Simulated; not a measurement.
Results of a calculation; reference values are marked as such.
Ionisation ladder of thulium, from Tm44+ to Tm65+. Each ion is in the ground configuration listed by NIST, and IE = E(next ion) - E(this ion). Level of theory: scalar-relativistic Kohn-Sham, exchange-only LDA, spin-polarised, spherical densities, point nucleus; open shells are filled with parallel spins first (spin-orbit coupling, left out, can overturn this in heavy ions) (a radial shooting solver on a logarithmic mesh with Libxc functionals).

species  configuration  E (hartree)  IE, Delta-SCF (eV)  -e(HOMO) (eV)     HOMO  IE, NIST (eV)    kind  error (eV)
Tm44+         [Ar] 3d7  -12090.6632              3661.2         3604.2  3d down           3653  theory        +8.2
Tm45+         [Ar] 3d6  -11956.1177              3778.7         3721.4  3d down           3775  theory        +3.7
Tm46+         [Ar] 3d5  -11817.2537              3931.3         3871.9    3d up           3895  theory       +36.3
Tm47+         [Ar] 3d4  -11672.7817              4054.1         3994.1    3d up           4075  theory       -20.9
Tm48+         [Ar] 3d3  -11523.7963              4178.0         4117.5    3d up           4199  theory       -21.0
Tm49+         [Ar] 3d2  -11370.2593              4302.7         4241.9    3d up           4335  theory       -32.3
Tm50+         [Ar] 3d1  -11212.1376              4428.2         4367.0    3d up           4461  theory       -32.8
Tm51+             [Ar]  -11049.4057              4887.0         4834.0       3p           4812  theory       +75.0
Tm52+     [Ne] 3s2 3p5  -10869.8134              4997.4         4944.7  3p down           4922  theory       +75.4
Tm53+     [Ne] 3s2 3p4  -10686.1608              5106.3         5054.6  3p down           5044  theory       +62.3
Tm54+     [Ne] 3s2 3p3  -10498.5068              5249.4         5194.7    3p up           5157  theory       +92.4
Tm55+     [Ne] 3s2 3p2  -10305.5943              5362.8         5308.3    3p up           5527  theory      -164.2
Tm56+     [Ne] 3s2 3p1  -10108.5157              5474.5         5421.0    3p up           5656  theory      -181.5
Tm57+         [Ne] 3s2   -9907.3308              5913.3         5866.0       3s           5901  theory       +12.3
Tm58+         [Ne] 3s1   -9690.0211              6035.5         5987.6    3s up           6023  theory       +12.5
Tm59+             [Ne]   -9468.2203             13651.6        13505.3       2p          13347  theory      +304.6
Tm60+     [He] 2s2 2p5   -8966.5323             13954.2        13808.9  2p down          13651  theory      +303.2
Tm61+     [He] 2s2 2p4   -8453.7262             14250.9        14109.2  2p down          13988  theory      +262.9
Tm62+     [He] 2s2 2p3   -7930.0159             14655.9        14503.6    2p up          14300  theory      +355.9
Tm63+     [He] 2s2 2p2   -7391.4219             14968.1        14816.9    2p up          15663  theory      -694.9
Tm64+     [He] 2s2 2p1   -6841.3532             15274.4        15126.8    2p up          16036  theory      -761.6
Tm65+         [He] 2s2   -6280.0297             16527.0        16413.8       2s          16510  theory       +17.0

Reference values: NIST Atomic Spectra Database (exp. = measured, semi-emp. = semi-empirical, theory = theoretical value adopted there). The ionisation energy per charge of the ion left behind rises most, in proportion, at Tm59+ ([Ne]), from 102.30 to 227.53 eV. Open shells are spherical and high-spin; term and fine-structure splittings are not resolved. Spin-orbit splitting is averaged out at the scalar-relativistic level. Nuclear size, the Breit interaction and QED, all absent here, shift the 1s and 2s values of heavy ions.

Timing: 23 timed runs behind this needed 0.04 to 0.15 s of wall time each (median 0.11 s), on one thread (processor not recorded).
